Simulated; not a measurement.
Which method gave which barrier?

Saddle point of C₂H₈GaN, singlet (C₂H₈GaN ([CH3][CH2][GaH][NH2]) → GaNH₂ ([NH][GaH]) + C₂H₆ (CC); bonds formed: C2–H5; bonds broken: Ga1–C2, N4–H5), PBE0-D4/def2-TZVP structure:

```xyz
12
angstrom
Ga -1.2393 -0.7599 0.9044
C 0.2563 0.7357 0.1199
C 1.5231 0.0427 -0.3634
N -1.9954 -0.4759 -0.6545
H -0.8562 0.3092 -0.5432
H -0.8767 -1.2867 2.3113
H 0.1133 1.7015 -0.3812
H 0.3432 1.0328 1.1783
H 1.7370 -0.8656 0.2087
H 2.4079 0.6817 -0.2892
H 1.4178 -0.2612 -1.4077
H -2.8311 -0.8540 -1.0837
```

Program: an electronic-structure code. Basis: def2-TZVPP, with def2-QZVPP for the basis limit. Cores are frozen in the correlated methods. Filled d shells of the heavier atoms are correlated. The def2 sets are not built for correlating such inner shells, so the correlated values are less sure here. Extrapolation: Hartree–Fock as exp(−7.88 √X), correlation as X^−2.97. Four methods, as single points on the PBE0-D4 structures, gave these electronic barriers from the start structure: 66.72, 71.43, 73.75, 95.67 kcal/mol.

Q: The methods were, in alphabetical order, HF, MP2, PBE-D4, r2SCAN-D4. Which gave which? (Judge from chemistry; the calculation decides.)

A: Computed: PBE-D4 66.72; r2SCAN-D4 71.43; MP2 73.75; HF 95.67 kcal/mol. For comparison, CCSD(T) at an estimated basis limit (MP2 extrapolated from triple and quadruple zeta, plus CCSD(T) − MP2 in triple zeta) gives 76.34 kcal/mol.

The T1 diagnostic stays at or below 0.021. The start structure is not quite a true minimum (one mode of 35i cm⁻¹).

Labels in which every atom is bracketed show which atoms are joined, not bond orders.

For scale, one of the runs: CCSD(T)/def2-TZVPP, 253 basis functions, launched by `dft run in.yaml --threads 8 --pin off --events-out ev --progress --plain --max-ram 19148MiB`. The run took 87 s on 8 CPU threads of an Intel Xeon Platinum 8259CL (shared host), with 5.7 GiB of host memory at its peak.
